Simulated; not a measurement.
Cu(CO)F (CuCOF). Charge 0, multiplicity 1. Geometry B3LYP-D4/def2-TZVP; atoms count from 1.

```xyz
4

Cu    0.2577   -0.3439    0.5993
C    -0.3664    0.4912   -0.8545
O    -0.7593    1.0166   -1.7714
F     0.8680   -1.1639    2.0266
```

Q: Estimate the Mulliken populations from the PBE0/def2-TZVP orbitals of the program.

A: 
| atom | charge (e) | d electrons |
| --- | --- | --- |
| Cu1 | 0.53 | 9.68 |
| C2 | -0.05 | – |
| O3 | 0.03 | – |
| F4 | -0.51 | – |
Mulliken values and Mayer orders depend strongly on the basis.

Q: And the Mayer bond orders between bonded heavy atoms (over 0.3)?

A: Cu1–C2 0.84 (1.79 Å); Cu1–F4 0.84 (1.76 Å); C2–O3 2.35 (1.13 Å).
